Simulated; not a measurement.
C₂H₈FGaSn (`C[CH]([GaH2])[SnH2][F]`) from Hartree–Fock to CCSD(T)

Z-matrix (Å, degrees):
```
C
C 1 1.531
H 1 1.094 2 111.2
H 1 1.093 2 111.6 3 -119.0
H 1 1.093 2 112.3 3 120.4
Ga 2 1.969 1 115.6 3 60.6
Sn 2 2.142 1 110.2 3 -172.1
H 2 1.098 1 111.2 3 -60.5
H 6 1.570 2 119.6 1 8.0
H 6 1.573 2 119.3 1 -173.4
F 7 1.935 2 103.0 1 44.7
H 7 1.709 2 114.8 1 -67.3
H 7 1.706 2 115.5 1 158.1
```

The species carries charge 0 and has multiplicity 1. Correlated methods include outer-core shells of Ga, Sn, which these sets cover unevenly. Scalar relativity is left out up to krypton. Sn: def2 effective core potential. The structure was optimised at the PBE0-D4/def2-TZVP level. It is one conformer, not always the lowest. Frozen core, restricted reference, the Gaussian-basis code of the program.

```
     basis      HF (Eh)  MP2 corr.
  def2-SVP  -2316.02164   -0.81116
def2-TZVPP  -2316.49778   -1.17294
def2-QZVPP  -2316.54951   -1.68056
```

Task: Estimate the CCSD correlation energy and the (T) correction in each basis where they were run (hartree).

Result: 
```json
{"basis": "def2-SVP", "CCSD corr.": "-0.85349", "(T)": "-0.02411"}
```

Wall-clock times of runs on this molecule (13 atoms): PBE0-D4/def2-SVP single point, 1.9 s; MP2/def2-TZVPP single point, 6.5 s; MP2/def2-QZVPP single point, 38 s; PBE0-D4/def2-TZVP vibrational analysis, 5.1 min. They ran on 4 threads of Intel Xeon Platinum 8375C. The hosts were shared, and the program was a development build.
